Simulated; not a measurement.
The numbers below are computed, except where a source is named.
Ti5+, 17 electrons, occupied as [Ne] 3s2 3p5. Level of theory: scalar-relativistic Kohn-Sham, r2SCAN, spin-polarised, spherical densities, finite nucleus; open shells are filled with parallel spins first; meta-GGA in the generalised Kohn-Sham scheme; Fermi nuclear charge, rms radius 3.5921 fm (a radial shooting solver on a logarithmic mesh with Libxc functionals).

Local quantities along the radius. ELF = 1/(1 + alpha^2) is the electron localisation function; alpha = (tau - tau_W)/tau_unif compares the Pauli kinetic energy density with that of the uniform gas (summed over spins). tau is taken from the large components.

r (bohr)	ELF	alpha
0.002888	1.000	0.01443
0.00323	1.000	0.01460
0.003642	1.000	0.01484
0.004074	1.000	0.01512
0.004593	1.000	0.01550
0.005138	1.000	0.01593
0.005793	1.000	0.01649
0.006479	1.000	0.01712
0.007247	1.000	0.01787
0.008171	1.000	0.01883
0.00914	1.000	0.01992
0.01031	1.000	0.02133
0.01153	0.999	0.02293
0.013	0.999	0.02504
0.01454	0.999	0.02746
0.01639	0.999	0.03071
0.01833	0.999	0.03455
0.0205	0.998	0.03942
0.02312	0.998	0.04620
0.02586	0.997	0.05457
0.02916	0.996	0.06666
0.03261	0.993	0.08213
0.03677	0.989	0.1054
0.04113	0.982	0.1365
0.04637	0.967	0.1852
0.05186	0.940	0.2528
0.05801	0.889	0.3526
0.06541	0.792	0.5121
0.07316	0.654	0.7267
0.08249	0.484	1.032
0.09226	0.354	1.352
0.104	0.277	1.616
0.1164	0.265	1.667
0.1312	0.313	1.481
0.1467	0.414	1.189
0.1641	0.549	0.9062
0.1851	0.684	0.6794
0.207	0.773	0.5414
0.2334	0.828	0.4552
0.261	0.850	0.4200
0.2943	0.844	0.4295
0.3292	0.799	0.5017
0.3712	0.663	0.7133
0.4151	0.419	1.176
0.4643	0.196	2.022
0.5236	0.112	2.809
0.5856	0.146	2.422
0.6603	0.344	1.380
0.7385	0.633	0.7614
0.8327	0.814	0.4781
0.9314	0.873	0.3810
1.05	0.886	0.3591
1.175	0.870	0.3858
1.314	0.827	0.4567
1.481	0.733	0.6030
1.657	0.578	0.8552
1.868	0.345	1.379
2.089	0.149	2.389
2.356	0.041	4.848
2.635	0.009	10.55
2.971	0.001	27.90
3.323	0.000	79.79

On this mesh the ELF has minima near r = 0.12, 0.52 bohr, which separate the shells, and maxima near 0.26 (0.85), 1.1 (0.89).

Self-consistent cycle (total energy in hartree, residual of the potential): 1: -843.506674, 8e+00; 2: -845.516006, 4e+00; 3: -846.765760, 2e-01; 4: -846.768086, 8e-02; 5: -846.769576, 5e-03; 6: -846.769574, 2e-03; 7: -846.769577, 1e-04; 8: -846.769577, 8e-05; 9: -846.769577, 4e-05; 10: -846.769577, 6e-06; 11: -846.769577, 1e-06.

Run time: the calculation behind this took 0.14 s of wall time on one thread of Arm Neoverse N1. The host was shared with other jobs.
